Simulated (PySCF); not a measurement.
Work out the structure from these simulated measurements.

Formula: C6H6F2S.

* UV, strongest line: among the 8 lowest singlet transitions: S2 at 4.64 eV (267 nm, f = 0.513) [TDDFT CAM-B3LYP/def2-SVPD]
* Rotational structure: rotational constants A, B, C: 3.664, 0.653, 0.619 GHz [GFN2-xTB]
* Triplet: lowest triplet excitation (Tamm–Dancoff): 1.86 eV [TDA CAM-B3LYP/def2-SVPD]
* UV, first state: lowest singlet excitation: 2.27 eV (547 nm, f = 0.000) [TDDFT CAM-B3LYP/def2-SVPD]
* Polarisability: 98.1 au [CAM-B3LYP/def2-SVPD]
* NMR, other nuclei: isotropic shieldings of nuclei other than C and H, by class: 304 (2 F), -474 (1 S) ppm [GIAO PBE0/pcSseg-1]
* 13C NMR: chemical shifts (computed TMS as zero) by class: 263.8 (1 C), 179.1 (1 C), 150.1 (1 C), 119.3 (1 C), 50.1 (1 C), 33.9 (1 C) ppm [GIAO PBE0/pcSseg-1]

The electronic properties come from PySCF, for the isolated species, density fitting. Levels stand in brackets. The structure is a single GFN2-xTB conformer in the gas phase; no vibrational or solvent corrections. NMR values are class means; diastereotopic atoms form classes of their own.

**Question.** What is the compound? Reason from the data.

**Answer.** Numbering: `[F:1][CH:2]([F:3])[C:4]1=[CH:5][C:6](=[S:7])[CH2:8][CH2:9]1`. Its formula, C6H6F2S, gives 3 degrees of unsaturation: 1 ring and 2 π bonds in the structure found. 6 carbons fall into 6 classes; from least to most shielded: thiocarbonyl carbon [C6] (263.8 ppm), fully substituted alkene carbon [C4] (179.1 ppm), alkene CH carbon [C5] (150.1 ppm), CHF2 carbon [C2] (119.3 ppm), ring CH2 carbon [C8] (50.1 ppm), allylic carbon [C9] (33.9 ppm). The other shieldings belong to: 304 ppm, fluorine of a CF2 group [F1/F3]; -474 ppm, thiocarbonyl sulfur [S7]. S1 is mainly HOMO→LUMO (weight 0.97); the largest Löwdin shares of the orbital it empties are 0.76 on the thiocarbonyl sulfur, 0.13 on the thiocarbonyl carbon and 0.04 on the ring CH2 carbon, of the orbital it fills 0.31 on the thiocarbonyl sulfur, 0.25 on the thiocarbonyl carbon, 0.19 on the fully substituted alkene carbon and 0.09 on the alkene CH carbon. By its constants the optimised geometry is an asymmetric top. Structure: `FC(F)C1=CC(=S)CC1`. Computed isomers that give other values at the same levels: `FC1(F)[C@@H]2CC(=S)[C@H]1C2` (13C chemical shifts (computed TMS as zero) by class: 268.6 (1 C), 129.0 (1 C), 79.9 (1 C), 52.0 (1 C), 50.1 (1 C), 33.7 (1 C) ppm); `FC(F)[C@@H]1C=CC(=S)C1` (13C chemical shifts (computed TMS as zero) by class: 260.6 (1 C), 169.8 (1 C), 154.7 (1 C), 124.9 (1 C), 57.3 (1 C), 50.7 (1 C) ppm). The assignments are read from this structure; whether some other isomer fits the data as well wasn't checked.

The values belong to the conformer `[F:1][CH:2]([F:3])[C:4]1=[CH:5][C:6](=[S:7])[CH2:8][CH2:9]1`: F1–C2–C4–C5 -124°.

Wall-clock times with 15 atoms in the input: PBE0/pcSseg-1 NMR shielding (3 runs), 32 to 43 s each; TDDFT CAM-B3LYP/def2-SVPD, 71 s. They ran on one thread of Intel Xeon. Each time covers all that its run computed. The hosts were shared with other jobs.
